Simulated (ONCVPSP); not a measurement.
# Pseudopotential generation for californium (Cf): ONCV, PBE, fully relativistic.

```json
{
  "Element": "Cf (Z = 98)",
  "Generator": "ONCVPSP 4.0.1",
  "Type": "optimised norm-conserving Vanderbilt (ONCV)",
  "Functional": "PBE",
  "Relativity": "fully relativistic",
  "Frozen core": "[Xe] 4f14 5d10",
  "Valence charge": "20",
  "Reference configuration": "5f10 6s2 6p6 7s1.5 7p0.5",
  "Partial waves": "6s+7s: rc 1.95 bohr, ncon 4, nbas 8, qcut 5.4 1/bohr, 2 projectors; 6p+7p: rc 2.45 bohr, ncon 3, nbas 8, qcut 5.4 1/bohr, 2 projectors; d scattering state at 0.38 Ha: rc 2.50 bohr, ncon 5, nbas 9, qcut 3.8 1/bohr, 2 projectors, debl 2.9 Ha; 5f: rc 1.25 bohr, ncon 3, nbas 7, qcut 15.2 1/bohr, 3 projectors, debl 0.7 Ha",
  "Local potential": "polynomial inside 0.85 bohr (lpopt 5, dvloc0 0 Ha)",
  "Core correction": "Teter function, fcfact 2.5, rcfact 1.5"
}
```

Open shells are filled in proportion to 2j + 1.

In the d channel the program set the typed energies aside and used 0.050, 2.950 Ha (j = l + 1/2; the other j can differ).

Poles of the logarithmic derivatives, all-electron (AE) and pseudo (PS). Narrow ghost or core levels that the grid stepped over were put in at their known energies. s: poles at -1.6 (AE) and -1.6, 4.0 (PS) Ha. p3/2: poles at -0.5, 4.0 (AE) and -0.5, 3.6 (PS) Ha. p1/2: poles at -1.1, 3.1 (AE) and -1.1, 3.0 (PS) Ha. d5/2: poles at 0.9 (AE) and -1.7, 0.9 (PS) Ha. d3/2: poles at 0.8 (AE) and -1.1, 0.8 (PS) Ha. f7/2: poles at 1.9 (AE) and 1.9 (PS) Ha. f5/2: poles at 1.7 (AE) and 1.7 (PS) Ha. Test radii: s 1.98, p3/2 2.48, p1/2 2.48, d5/2 2.54, d3/2 2.54, f7/2 1.27, f5/2 1.27 bohr.

* Cutoffs needed: 75 Ha and 87 Ha (the cutoffs (Ha) at which the residual kinetic energy of the hardest occupied pseudo-wave falls to 1 and 0.1 mHa per electron)
* Ghost test: ghosts flagged at negative energy: s at -588.9 eV, p3/2 at -304.5 eV, d5/2 at -46.2 eV, p1/2 at -223.0 eV, d3/2 at -28.9 eV; GHOST(+) flagged for s at 113.6 eV; a true bound ghost makes a file unfit for plane-wave use
* Largest excitation error: +1.4 meV (all-electron minus pseudo) for 5f10 6s2 6p6 7s0 7p0, out of 4 test configurations
* rms error of d²Exc/dni dnj: 5.05 mHa without and 2.81 mHa with the model core

Time and hardware: the ONCVPSP run behind this needed 12 s of wall time on one thread (processor not recorded).
